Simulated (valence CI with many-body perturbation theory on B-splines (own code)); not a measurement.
**Au³⁹⁺: what the settings do**

Calculated by configuration interaction combined with many-body perturbation theory (CI+MBPT): four valence electrons over a frozen Dirac-Fock core [Kr], a basis of 6 s, 6 p, 5 d, 5 f, 1 g functions for each j, with the one-electron correlation potential Σ1, the two-electron term Σ2, the three-electron term Σ3, Breit, model QED; selected CI, second order for the rest, scaled by the run's own slope (own B-spline code, finite nucleus).

No measured spectrum was set against this ion. As an estimate, large intervals hold to a few tenths of a per cent, small ones and those within an open d or f shell to about a per cent. Only levels of the ground parity were solved; by the run's estimate the other parity begins above the list, which can be wrong where configurations are misplaced.

The reference run has the lowest level (4d3/2^4) J=0 and an ionisation energy of 1846.44 eV. Its largest variational space holds 8681 state functions.

Levels are named by their leading jj configuration (3d3/2^4 stands for four electrons in 3d with j = 3/2), which in mixed levels can hold well under half, so a name can repeat and another be missing. Letters in brackets count levels of one name in rising energy.

Changed runs:
A. size limit of the variational space 10000 → 1500; averaging of valence orbitals over low configurations on → off; second order for the rest on → off
B. QED terms on → off; three-electron term on → off
C. box radius (bohr) 3.7332 → 5.23
D. box radius (bohr) 3.7332 → 0.31 (bad on purpose)

Excitation energies of the reference run in cm⁻¹, and shifts in cm⁻¹:

```csv
Level,Reference,A,B,C
(4d3/2^3 4d5/2) J=1,176176,+258,-1269,-0.1
(4d3/2^3 4d5/2) J=4,220448,+647,-260,-0.1
(4d3/2^3 4d5/2) J=2,225773,+589,-725,-0.2
(4d3/2^3 4d5/2) J=3,237572,+585,-247,-0.2
(4d3/2^2 4d5/2^2) J=0 [a],383661,+35,-1101,0
(4d3/2^2 4d5/2^2) J=2 [a],386730,+430,-1571,-0.1
(4d3/2^2 4d5/2^2) J=4 [a],395436,+473,-1522,-0.1
(4d3/2^2 4d5/2^2) J=3 [a],399613,+513,-1193,-0.2
(4d3/2^2 4d5/2^2) J=5,416333,+391,-963,-0.2
(4d3/2^2 4d5/2^2) J=1,428882,+435,-992,-0.2
(4d3/2^2 4d5/2^2) J=6,428933,+254,-1001,-0.2
(4d3/2^2 4d5/2^2) J=3 [b],441970,+662,-495,-0.3
Ionisation energy (eV),1846.44,+0.011,-0.13,-0.00064
```

Run D: It gave no result. The program said: "index 3 is out of bounds for axis 0 with size 3".

Time and hardware: 5 timed runs behind this (1 unconverged or failed) lasted 0.3 to 31 s of wall time each (median 29 s), on one thread of Intel Xeon 6975P-C (Granite Rapids). The hosts were shared with other jobs, which can slow a run.
